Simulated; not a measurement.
Molecule: phosphorus nitride, PN, charge 0, multiplicity 1. 
Geometry from a B3LYP-D3(BJ)/def2-TZVP optimisation:
```
N
P 1 1.4828
```
Charge 0, spin multiplicity 1.

Quantity: vertical triplet-singlet gap (E(triplet) - E(singlet); each state is the SCF solution reached for its spin; the UHF <S^2> is 2.17 for the triplet (pure: 2.00); for the triplet T1 is 0.045; for the singlet the Hartree-Fock reference is unstable and T1 is 0.019), in kcal/mol. Frozen core in correlated methods unless marked; unrestricted references for open shells; no spin-orbit coupling. Non-relativistic. CBS(X,Y): correlation extrapolated as X^-3; Hartree-Fock from the larger set. [CCSD(T)-MP2]/basis is that difference in the basis named.

| level | program | vertical triplet-singlet gap (kcal/mol) |
|---|---|---|
| SVWN5/def2-TZVPD | unnamed code | … |
| PBE/def2-TZVPD | unnamed code | … |
| MP2/def2-TZVPPD | unnamed code | 111.9 |
| MP2/aug-cc-pV(Q+d)Z | unnamed code | … |
| MP2/CBS(def2-TZVPPD,def2-QZVPPD) | unnamed code | 113.3 |
| RI-MP2/def2-QZVPPD | unnamed code | 112.5 |
| SCS-MP2/aug-cc-pV(D+d)Z | unnamed code | … |
| SCS-MP2/aug-cc-pV(T+d)Z | unnamed code | 108.9 |
| SCS-MP2/aug-cc-pV(Q+d)Z | unnamed code | 109.8 |
| CCSD/aug-cc-pV(D+d)Z | unnamed code | 91.0 |
| CCSD/def2-SVPD | unnamed code | 91.9 |
| CCSD/CBS(def2-TZVPPD,def2-QZVPPD) | unnamed code | 89.0 |
| CCSD(T)/def2-TZVPPD | unnamed code | 94.0 |
| RI-MP2/CBS(def2-TZVPPD,def2-QZVPPD)+[CCSD(T)-MP2]/def2-SVPD | unnamed code | … |
| CCSD(T)/CBS(aug-cc-pV(T+d)Z,aug-cc-pV(Q+d)Z) | unnamed code | 94.7 |

Some entries are withheld; supply them.


- SVWN5/def2-TZVPD, vertical triplet-singlet gap (kcal/mol): 94.1
- PBE/def2-TZVPD, vertical triplet-singlet gap (kcal/mol): 90.6
- MP2/aug-cc-pV(Q+d)Z, vertical triplet-singlet gap (kcal/mol): 112.8
- SCS-MP2/aug-cc-pV(D+d)Z, vertical triplet-singlet gap (kcal/mol): 109.4
- RI-MP2/CBS(def2-TZVPPD,def2-QZVPPD)+[CCSD(T)-MP2]/def2-SVPD, vertical triplet-singlet gap (kcal/mol): 94.9
